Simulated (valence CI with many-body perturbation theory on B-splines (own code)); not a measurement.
## Hyperfine factors and g values of Bh66+

Level of theory: configuration interaction combined with many-body perturbation theory (CI+MBPT): five valence electrons over a frozen Dirac-Fock core [Kr], radial functions for each j: 7 s, 7 p, 8 d, 6 f, 4 g, 1 h, with the one-electron correlation potential Σ1, the two-electron term Σ2, the three-electron term Σ3, Breit, model QED; selected CI, second order for the rest, scaled by the run's own slope (own B-spline code, finite nucleus).

The last digits are not significant, and no measured levels were compared; by estimate large intervals hold to a few tenths of a per cent, small ones and those within an open d or f shell to about a per cent. Excitations out of the core, of the other parity, are not computed and may begin above about 236 eV (a cautious bound); beyond it only levels of the ground parity were kept, without lifetimes.

A/g_I is the dipole constant over the nuclear g factor μ/I (μ in nuclear magnetons, uniformly magnetised nucleus), B/Q the quadrupole constant per barn. Both hold the static response of the core; the bare values leave it out. Large factors of s and p1/2 electrons are usually good to 5 to 10 %; those of open d and f shells near neutrality can be off by tens of per cent, and small factors of p3/2, d and f electrons come from cancelling terms and can be off by a factor of two or in sign, in half-filled shells by more. B is blank for J = 1/2, where it vanishes, and for nearly pure S terms. Energies count from the lowest level.

Levels are named by their leading jj configuration (3d3/2^4 stands for four electrons in 3d with j = 3/2), which in mixed levels can hold well under half, so a name can repeat and another be missing. Letters in brackets count levels of one name in rising energy.

```tsv
Level	E (eV)	g	A/g_I (MHz)	A/g_I bare	B/Q (MHz/b)	B/Q bare
(4d3/2^4 4d5/2) J=5/2	0.00	1.215	41100	43800	95100	90800
(4d3/2^3 4d5/2^2) J=5/2 [a]	115.65	1.310	20300	23700	27400	25800
(4d3/2^3 4d5/2^2) J=7/2 [a]	122.88	1.169	46200	48300	112000	108000
(4d3/2^3 4d5/2^2) J=3/2 [a]	124.19	1.101	65200	66900	84900	81800
(4d3/2^3 4d5/2^2) J=11/2	124.27	1.086	64600	66000	-21500	-22100
(4d3/2^3 4d5/2^2) J=9/2	127.80	1.124	56400	58100	107000	103000
(4d3/2^3 4d5/2^2) J=5/2 [b]	130.48	1.116	58600	60200	-11600	-11000
(4d3/2^3 4d5/2^2) J=7/2 [b]	132.95	1.050	72300	73400	-127000	-122000
(4d3/2^3 4d5/2^2) J=1/2	133.91	1.678	-44400	-37200		
(4d3/2^3 4d5/2^2) J=3/2 [b]	145.77	0.812	118000	117000	-122000	-118000
(4d3/2^2 4d5/2^3) J=5/2 [a]	237.57	1.347	9200	12800	2640	2570
(4d3/2^2 4d5/2^3) J=7/2 [a]	243.75	1.207	38900	41300	-1410	-1370
(4d3/2^2 4d5/2^3) J=11/2	244.44	1.093	62100	63500	657	676
(4d3/2^2 4d5/2^3) J=9/2 [a]	245.49	1.140	52500	54300	-4170	-4040
(4d3/2^2 4d5/2^3) J=13/2	248.21	1.066	67900	69000	-6.51	31.5
(4d3/2^2 4d5/2^3) J=1/2 [a]	248.49	0.397	206000	201000		
(4d3/2^2 4d5/2^3) J=3/2 [a]	249.71	1.153	50500	52400	-104	-171
(4d3/2^2 4d5/2^3) J=5/2 [b]	250.15	1.018	77500	78200	-4190	-3980
(4d3/2^2 4d5/2^3) J=9/2 [b]	254.04	1.099	61000	62400	861	837
(4d3/2^2 4d5/2^3) J=7/2 [b]	255.45	0.981	85300	85700	-2530	-2420
(4d3/2^2 4d5/2^3) J=3/2 [b]	256.40	0.866	108000	108000	5030	4970
(4d3/2^2 4d5/2^3) J=5/2 [c]	256.51	1.051	70800	71800	3030	2840
(4d3/2^2 4d5/2^3) J=1/2 [b]	260.74	1.729	-66400	-59300		
(4d3/2^2 4d5/2^3) J=7/2 [c]	261.22	1.024	76500	77300	2170	2070
(4d3/2^2 4d5/2^3) J=9/2 [c]	266.84	1.101	60600	62100	11800	11400
(4d3/2^2 4d5/2^3) J=3/2 [c]	275.96	1.175	45700	47800	-10300	-10100
(4d3/2^2 4d5/2^3) J=5/2 [d]	279.36	1.173	45900	48000	9020	8770
(4d3/2 4d5/2^4) J=5/2 [a]	367.36	1.270	23000	25800	-31100	-29400
(4d3/2 4d5/2^4) J=7/2 [a]	373.89	1.176	45500	47600	-117000	-113000
(4d3/2 4d5/2^4) J=11/2	375.32	1.074	65300	66500	21200	21900
(4d3/2 4d5/2^4) J=3/2 [a]	375.47	1.039	68600	69300	-86400	-83300
(4d3/2 4d5/2^4) J=9/2	379.24	1.117	56900	58400	-115000	-111000
(4d3/2 4d5/2^4) J=5/2 [b]	382.14	1.108	58500	59900	17000	16200
(4d3/2 4d5/2^4) J=7/2 [b]	384.35	1.029	74000	74700	134000	130000
(4d3/2 4d5/2^4) J=1/2	387.34	1.489	-35100	-31000		
(4d3/2 4d5/2^4) J=3/2 [b]	398.69	0.839	116000	116000	129000	125000
```

Cost: the run behind this took 3.4 min (wall time) on one thread of Intel Xeon at 2.3 GHz. The host was shared with other jobs, which can slow a run.
